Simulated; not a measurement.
The plutonium ion Pu+, 93 electrons, occupied as [Rn] 5f6 7s1 (the NIST ground configuration). Calculated with a radial shooting solver on a logarithmic mesh with Libxc functionals: scalar-relativistic Kohn-Sham, exchange-only LDA, spin-polarised, spherical densities, point nucleus; open shells are filled with parallel spins first (spin-orbit coupling, left out, can overturn this in heavy ions).

Radial electron density D(r) = 4 pi r^2 rho(r):

| r (bohr) | D(r) (e/bohr) | spin D(r) |
|---|---|---|
| 0.001918 | 53.97 | 0.00103 |
| 0.002642 | 74.73 | 0.00135 |
| 0.003638 | 98.22 | 0.00163 |
| 0.00501 | 120.3 | 0.00170 |
| 0.006845 | 134.4 | 0.00135 |
| 0.009426 | 135.4 | 0.000450 |
| 0.01298 | 125.1 | -0.000757 |
| 0.01788 | 120.2 | -0.00140 |
| 0.02462 | 140.8 | -0.000760 |
| 0.0339 | 176.9 | -0.000466 |
| 0.04669 | 181.6 | -0.00316 |
| 0.0643 | 151.6 | 0.00456 |
| 0.08854 | 159.1 | 0.0857 |
| 0.1219 | 178.0 | 0.364 |
| 0.1679 | 127.8 | 0.881 |
| 0.2312 | 117.9 | 1.17 |
| 0.3185 | 123.2 | 0.540 |
| 0.4386 | 64.30 | 0.0223 |
| 0.6039 | 42.62 | 1.67 |
| 0.8317 | 32.25 | 4.39 |
| 1.136 | 17.58 | 4.82 |
| 1.565 | 10.26 | 2.91 |
| 2.155 | 4.429 | 1.23 |
| 2.968 | 1.304 | 0.663 |
| 4.087 | 0.4061 | 0.357 |
| 5.628 | 0.09486 | 0.0938 |
| 7.75 | 0.008117 | 0.00811 |
| 10.67 | 0.0001671 | 0.000167 |

D(r) has 4 maxima, at r = 0.00823, 0.0411, 0.115, 0.282 bohr, and minima at 0.0166, 0.0725, 0.202 bohr, inside which lie 1.83, 10.82, 30.12 electrons.

The calculation behind this needed 0.44 s on one thread (processor not recorded).
